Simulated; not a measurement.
Values are calculated unless marked as measured or tabulated.
How relativity changes the ionisation of the lawrencium ion Lr+ ([Rn] 5f14 7s2) to Lr2+ ([Rn] 5f14 7s1). Spin-unpolarised spherical Kohn-Sham, PBE, point nucleus unless stated (finite: rms radius 5.9465 fm), a radial shooting solver on a logarithmic mesh with Libxc functionals. A level marked "c x" has the speed of light scaled by that factor.

level                        E(Lr+) (hartree)  E(Lr2+) (hartree)  IE (eV)   HOMO  <r> HOMO (bohr)
non-rel.                          -33562.7651        -33562.3088   12.418     7s            3.770
scalar-rel.                       -37549.0725        -37548.5279   14.817     7s            3.174
scalar-rel., finite nucleus       -37491.8372        -37491.2941   14.778     7s            3.182
Dirac                             -37785.3277        -37784.7831   14.819  7s1/2            3.179
Dirac, finite nucleus             -37726.3184        -37725.7753   14.780  7s1/2            3.186
Dirac, c x 1.25                   -35892.0082        -35891.5071   13.635  7s1/2            3.436
Dirac, c x 10                     -33592.8376        -33592.3807   12.432  7s1/2            3.766

NIST Atomic Spectra Database: 14.54 eV (theoretical). The relativistic part of the total energy of Lr+ is -4164 hartree (Dirac, finite nucleus), 12 % of the non-relativistic value. Spin polarisation and multiplet splitting of open shells are left out at every level.

Beside tabulated values, note that relativity, absent from the non-relativistic runs, is large for the heavy elements, and spin-unpolarised runs miss the spin-polarisation part of the exchange energy of open shells, and scalar-relativistic runs lack spin-orbit coupling.

Run times: 14 timed runs behind this took 0.21 to 0.34 s of wall time each (median 0.3 s), on one thread (processor not recorded).
